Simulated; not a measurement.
`C[SiH2]BO` + `BN[SiH](C)C` → `BN([SiH2]C)[SiH](C)C` + `BO`  (cleavage of the Si–B bond)

Computed with an electronic-structure code on PBE0-D4/def2-TZVP structures; ΔE is electronic, products minus reactants. CBS: MP2 limit from def2 TZ/QZ plus the TZ coupled-cluster correction, frozen cores. This one scheme is used for every species. Functionals use def2-TZVPP. B3LYP here is the variant with VWN-RPA as its local correlation; programs differ in this. HSE06 is defined as in plane-wave codes. One conformer a species, not always the lowest.

```csv
level,ΔE (kJ/mol),difference from CCSD(T)/CBS
LDA (SPW92),-56.9,19.7
PBE-D4,-58.0,18.6
revPBE-D4,-63.1,13.5
BLYP-D4,-70.7,5.9
B97M-V,-66.5,10.1
PBE0-D4,-64.8,11.8
B3LYP-D4,-74.2,2.4
r2SCANh-D4,-69.8,6.8
r2SCAN0-D4,-72.1,4.5
HSE06-D4,-64.4,12.2
BHLYP-D4,-82.4,-5.8
ωB97X-V,-71.0,5.6
ωB97M-V,-76.7,-0.1
B2PLYP,-69.7,6.9
PBE-QIDH,-71.8,4.8
PBE,-47.8,28.8
revPBE,-42.6,34.0
r2SCAN,-64.7,11.9
PBE0,-55.4,21.2
B3LYP,-58.5,18.1
r2SCANh,-66.1,10.5
r2SCAN0,-68.1,8.5
HSE06,-55.5,21.1
BHLYP,-68.4,8.2
CAM-B3LYP,-64.8,11.8
LC-ωPBE,-61.1,15.5
RPA@PBE/def2-TZVPP,-75.1,1.5
HF/def2-SVP,-68.9,7.7
MP2/def2-SVP,-76.5,0.1
CCSD/def2-SVP,-67.2,9.4
CCSD(T)/def2-SVP,-68.1,8.5
HF/def2-TZVPP,-75.0,1.6
MP2/def2-TZVPP,-85.7,-9.1
SCS-MP2/def2-TZVPP,-82.8,-6.2
CCSD/def2-TZVPP,-74.5,2.1
CCSD(T)/def2-TZVPP,-75.6,1.0
MP2/def2-QZVPP,-86.8,-10.2
HF/CBS(def2),-76.7,-0.1
MP2/CBS(def2),-86.7,-10.1
CCSD/CBS(def2),-75.5,1.1
CCSD(T)/CBS,-76.6,0
```

Largest T1 diagnostic among the species: 0.014.

At CCSD(T), def2-SVP lies +8.5 kJ/mol from the extrapolated value and def2-TZVPP +1.0 kJ/mol. Leaving LDA and LC-ωPBE aside and taking each functional with its dispersion term where it has one, the values spread over 24.4 kJ/mol, from BHLYP-D4 to PBE-D4. LDA lies −9.1 kJ/mol from PBE without D4.

CCSD(T)/CBS has its own doubt, a few kJ/mol and more with outer-core shells, so smaller differences from it don't rank the levels.

Wall times of runs on species here (5 to 21 atoms): HSE06-D4/def2-TZVPP single point, 0.86 s on 2 threads; CCSD(T)/def2-TZVPP single point (4 runs), 2.5 s to 12 min each on 2 to 4 threads, plus one NVIDIA H100 GPU for one of the runs. They ran on various AMD EPYC and Arm Neoverse processors (where recorded). Some hosts and some GPUs were shared, so the times are rough. The program was a development build.
